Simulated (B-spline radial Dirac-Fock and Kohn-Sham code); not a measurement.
# K-shell conversion coefficients at 200 keV, Tm to Pa

Model: a Dirac-Hartree-Slater potential of the neutral atom with a Latter tail (no hole, which puts coefficients of high multipoles low close above an edge), finite nucleus with surface currents. Program: a radial finite-basis atomic code. Subshells within 1 keV of threshold and pair formation are left out.

```
 Z  element     E2     E3    E5    M2    M4
69       Tm  0.163  0.530  5.79  1.84  27.2
70       Yb  0.165  0.526  5.60  1.97  28.3
71       Lu  0.166  0.520  5.41  2.12  29.4
72       Hf  0.167  0.515  5.21  2.28  30.4
73       Ta  0.168  0.508  5.02  2.45  31.5
74        W  0.168  0.502  4.84  2.63  32.6
75       Re  0.169  0.495  4.65  2.83  33.6
76       Os  0.169  0.487  4.46  3.03  34.6
77       Ir  0.169  0.479  4.27  3.25  35.5
78       Pt  0.169  0.471  4.09  3.48  36.5
79       Au  0.169  0.462  3.90  3.73  37.3
80       Hg  0.169  0.453  3.72  4.00  38.1
81       Tl  0.168  0.444  3.54  4.28  38.9
82       Pb  0.168  0.435  3.36  4.58  39.5
83       Bi  0.167  0.425  3.18  4.90  40.1
84       Po  0.166  0.415  3.00  5.23  40.6
85       At  0.165  0.405  2.83  5.60  41.1
86       Rn  0.164  0.395  2.65  5.97  41.3
87       Fr  0.162  0.384  2.48  6.37  41.5
88       Ra  0.161  0.373  2.31  6.80  41.6
89       Ac  0.159  0.363  2.14  7.27  41.6
90       Th  0.158  0.351  1.97  7.74  41.3
91       Pa  0.156  0.340  1.81  8.28  41.1
```

Values without a named source are computed, but for edge energies of neutral atoms, which are taken from tables.
